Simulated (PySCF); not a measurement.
Match the calculated data to a structure.

All candidates are C6H9NO.

- UV, first state: lowest singlet excitation: 5.08 eV (244 nm, f = 0.850) [TDDFT CAM-B3LYP/def2-SVPD]
- Polarisability: 95.3 au [CAM-B3LYP/def2-SVPD]
- Rotational structure: rotational constants A, B, C: 6.278, 0.945, 0.826 GHz [GFN2-xTB]
- Triplet: lowest triplet excitation (Tamm–Dancoff): 2.97 eV [TDA CAM-B3LYP/def2-SVPD]
- Dipole: 3.84 D [CAM-B3LYP/def2-SVPD]

The electronic properties come from PySCF, for the isolated species, density fitting. Levels stand in brackets. The structure is a single GFN2-xTB conformer in the gas phase; no vibrational or solvent corrections.

Question: Which candidate is it?
A. `CC#C[C@H](C)NC=O`
B. `C=C(C)/C=C\NC=O`
C. `O=CNC1CC=CC1`
D. `C=CC(C=C)NC=O`

Answer: B. It is `C=C(C)/C=C\NC=O`. Numbering: `[CH2:1]=[C:2]([CH3:3])/[CH:4]=[CH:5]\[NH:6][CH:7]=[O:8]`. Its formula, C6H9NO, gives 3 degrees of unsaturation: 0 rings and 3 π bonds in the structure found. The optimised geometry has point group Cs and is an asymmetric top.

The others, at the same levels:
- `O=CNC1CC=CC1` fails: its computed lowest singlet excitation is 5.84 eV (212 nm, f = 0.001) (against 5.08 eV), lowest triplet excitation (Tamm–Dancoff) is 4.42 eV (against 2.97 eV) and static isotropic polarisability is 78.4 au (against 95.3 au).
- `C=CC(C=C)NC=O` fails: its computed lowest singlet excitation is 5.81 eV (214 nm, f = 0.001) (against 5.08 eV), lowest triplet excitation (Tamm–Dancoff) is 4.32 eV (against 2.97 eV) and static isotropic polarisability is 84.1 au (against 95.3 au).
- `CC#C[C@H](C)NC=O` fails: its computed lowest singlet excitation is 5.82 eV (213 nm, f = 0.001) (against 5.08 eV), lowest triplet excitation (Tamm–Dancoff) is 5.31 eV (against 2.97 eV) and static isotropic polarisability is 83.9 au (against 95.3 au).

Each candidate is one conformer, not necessarily the lowest. Dipoles, sizes and rotational constants follow the conformer. The torsions of the flexible species, by atom-mapped SMILES:
- `[CH2:1]=[C:2]([CH3:3])/[CH:4]=[CH:5]\[NH:6][CH:7]=[O:8]`: C1–C2–C4–C5 180°, C4–C5–N6–C7 180°, C5–N6–C7–O8 0°
- `[CH2:1]=[CH:2][CH:3]([CH:4]=[CH2:5])[NH:6][CH:7]=[O:8]`: C1–C2–C3–C4 -114°, C2–C3–C4–C5 117°, C2–C3–N6–C7 -124°, C3–N6–C7–O8 0°
- `[CH3:1][C:2]#[C:3][C@H:4]([CH3:5])[NH:6][CH:7]=[O:8]`: C3–C4–N6–C7 -126°, C4–N6–C7–O8 0°

The conformers of `O=CNC1CC=CC1` aren't listed.

Cost: 4 timed runs behind this (TDDFT CAM-B3LYP/def2-SVPD; inputs of 17 atoms) took 56 s to 2.2 min of wall time each, on one thread of Arm Neoverse N1 or Intel Xeon Platinum 8375C (where recorded). Some hosts were shared with other jobs, which can slow a run.
